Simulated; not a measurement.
Results of a calculation; reference values are marked as such.
Species: No2+. Configuration: [Rn] 5f13 6d1 (not the ground configuration). Level of theory: Dirac Kohn-Sham, PBE, spin-unpolarised, spherical densities, finite nucleus; open shells fill j = l - 1/2 first; Fermi nuclear charge, rms radius 5.9 fm (estimated from 0.836 A^(1/3) + 0.57 fm) (a radial shooting solver on a logarithmic mesh with Libxc functionals).

Normalised radial functions P(r) = r R(r) (large component), r in bohr:

```
   r/bohr * 5d5/2, o 6p1/2, + 5f7/2 (the largest magnitude, 1.36, reaches the edge; | marks zero, & curves that meet)
0.0006714                             &
0.0009173                             &
 0.001243                             &
 0.001698                             &o
  0.00232                             &o
  0.00317                             &o
  0.00433                             &o
 0.005916                             & o
 0.008018                             &  o
  0.01095                             &  o
  0.01496                             +*  o
  0.02044                             + * o
  0.02793                             +  &
  0.03816                             +o    *
  0.05171                           o |+       *
  0.07065                        o    |  +       *
  0.09651                        o    |    +    *
   0.1319                             o *     +
   0.1801                   *         |      o   +
   0.2461             *               |     o   +
   0.3335                       * o   |  +
   0.4556                  o +        |             *
   0.6225          +               o  |                          *
   0.8504        +                    |            o         *
    1.162            +                |          *         o
    1.574                  +          |  *            o
    2.151                        +    |*      o
    2.939                           + * o
    4.015                            +&
    5.484                             &
    7.493                             &
```

5d5/2: eigenvalue -159.88 eV, 2 radial nodes at r = 0.138, 0.368 bohr, <r> = 0.727 bohr, 90 % of the charge inside 1.06 bohr. 6p1/2: eigenvalue -57.339 eV, 4 radial nodes at r = 0.0434, 0.130, 0.300, 0.661 bohr, <r> = 1.33 bohr, 90 % of the charge inside 1.92 bohr. 5f7/2: eigenvalue -24.250 eV, 1 radial node at r = 0.360 bohr, <r> = 1.04 bohr, 90 % of the charge inside 1.65 bohr.

Timing: the calculation behind this needed 0.23 s (wall time) on one thread (processor not recorded).
